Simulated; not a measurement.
Results of a calculation; reference values are marked as such.
Neutral iridium, configuration [Xe] 4f14 5d7 6s2. Code: a radial shooting solver on a logarithmic mesh with Libxc functionals. Model: Dirac Kohn-Sham, SOGGA, spin-unpolarised, spherical densities, finite nucleus; open shells fill j = l - 1/2 first; Fermi nuclear charge, rms radius 5.4032 fm.

Normalised radial functions P(r) = r R(r) (large component), r in bohr:

```
   r/bohr * 6s1/2 (the largest magnitude, 0.666, reaches the edge; | marks zero)
 0.001622                             |*
 0.002559                             | *
 0.004037                             | *
  0.00637                             |  *
  0.01013                             | *
  0.01598                             |*
  0.02522                            *|
  0.03979                         *   |
  0.06277                          *  |
  0.09904                             |  *
   0.1563                             |    *
   0.2465                         *   |
    0.389                      *      |
   0.6137                             |        *
   0.9761                             |        *
     1.54              *              |
     2.43  *                          |
    3.834           *                 |
    6.048                        *    |
    9.543                            *|
```

6s1/2: eigenvalue -6.228 eV, 5 radial nodes at r = 0.0206, 0.0825, 0.213, 0.486, 1.17 bohr, <r> = 2.90 bohr, 90 % of the charge inside 4.33 bohr.

The calculation behind this took 0.23 s on one thread (processor not recorded).
